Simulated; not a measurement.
Compare A (`BCO[SiH3]`) with its isomer B (`CB(O)[SiH3]`).

Computed with an electronic-structure code on PBE0-D4/def2-TZVP structures; ΔE is electronic, products minus reactants. CCSD(T)/CBS adds triple-zeta CCSD(T) − MP2 to the extrapolated MP2 energy (def2 sets, frozen cores). DFT in def2-TZVPP. One conformer a species, not always the lowest.

A:

Z-matrix (Å, degrees):
```
C
O 1 1.414
B 1 1.547 2 115.4
H 1 1.106 2 111.1 3 122.6
H 1 1.106 2 111.1 3 -122.6
Si 2 1.643 1 121.8 3 -179.8
H 3 1.197 1 117.4 2 180.0
H 3 1.194 1 122.2 2 -0.0
H 6 1.491 2 110.8 1 59.7
H 6 1.481 2 106.7 1 179.9
H 6 1.491 2 110.8 1 -59.9
```

B:

Z-matrix (Å, degrees):
```
C
B 1 1.563
H 1 1.096 2 110.5
H 1 1.096 2 110.5 3 116.3
H 1 1.093 2 112.8 3 -121.8
O 2 1.359 1 117.7 3 121.7
Si 2 2.044 1 122.0 3 -58.3
H 6 0.961 2 114.0 1 -180.0
H 7 1.491 2 111.4 1 60.2
H 7 1.495 2 111.4 1 -179.7
H 7 1.491 2 111.5 1 -59.6
```

(1) Which isomer does CCSD(T)/CBS put lower? Give the gap. (An estimate is asked.)

(2) Give E(B) − E(A) in kJ/mol with PBE0-D4, B2PLYP, HF/def2-TZVPP, CCSD(T)/def2-SVP, r2SCAN-D4, MP2/def2-TZVPP, CCSD(T)/def2-TZVPP. (Estimate.)

(3) Does the order hold for the free energy at 298.15 K (harmonic terms from PBE0-D4)? (Estimate.)

Largest T1 diagnostic: 0.013.

Answers

(1) The program gave: B, by 142.7 kJ/mol.

(2) The calculation gave: PBE0-D4 -155.0, B2PLYP -138.0, HF/def2-TZVPP -109.3, CCSD(T)/def2-SVP -163.7, r2SCAN-D4 -150.1, MP2/def2-TZVPP -141.4, CCSD(T)/def2-TZVPP -143.4. None reverses the order clearly.

(3) Computed: Yes: G(B) − G(A) = -135.3 kJ/mol, for one conformer each. Modes under 60 cm⁻¹, often nearly free rotors, make the harmonic entropy too high.

From PBE to PBE0 (25 % exact exchange), in def2-TZVPP and without D4, E(B) − E(A) moves by +6.4 kJ/mol. Leaving LDA and LC-ωPBE aside and taking each functional with its dispersion term where it has one, the values, not all of them listed here, spread over 31.7 kJ/mol, from PBE-D4 to BHLYP-D4. LDA lies −6.5 kJ/mol from PBE without D4.

Wall-clock times of runs on species here (11 atoms): PBE-D4/def2-TZVPP single point (2 runs), 2.6 to 3.7 s each; PBE0-D4/def2-TZVPP single point (2 runs), 2.9 to 3.8 s each; BHLYP-D4/def2-TZVPP single point (2 runs), 3.7 to 5 s each; r2SCAN-D4/def2-TZVPP single point (2 runs), 4.2 to 6 s each; PBE0-D4/def2-TZVP relaxation (2 runs), 40 to 63 s each; CCSD(T)/def2-TZVPP single point (2 runs), 3.7 to 4.9 min each. They ran on 2 threads of Intel Xeon Platinum 8259CL or Intel Xeon Platinum 8488C. The hosts were shared with other jobs. The program was a development build.
